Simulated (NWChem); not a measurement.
C₄H₄O₂; SMILES C=C=C1OCO1

```xyz
10

C      0.0000     0.0000     2.6515
C      0.0000     0.0000     1.3427
C      0.0000     0.0000     0.0405
O      0.0000     1.0292    -0.8945
C      0.0000     0.0000    -1.8926
O      0.0000    -1.0292    -0.8945
H      0.9236     0.0000     3.2341
H     -0.9236     0.0000     3.2341
H     -0.9092     0.0000    -2.5044
H      0.9092     0.0000    -2.5044
```
Atoms are numbered in this order, from 1.

Computed with NWChem. Geometry: optimised at B3LYP/6-31G* (spherical d).

Question: What does the run give for Hartree-Fock/pcseg-2? Quantities: highest occupied level (eV); orbital gap (eV); dipole (D).

Answer: 
| Property | Value |
|---|---|
| highest occupied level (eV) | -9.21 |
| orbital gap (eV) | 11.97 |
| dipole (D) | 0.80 |
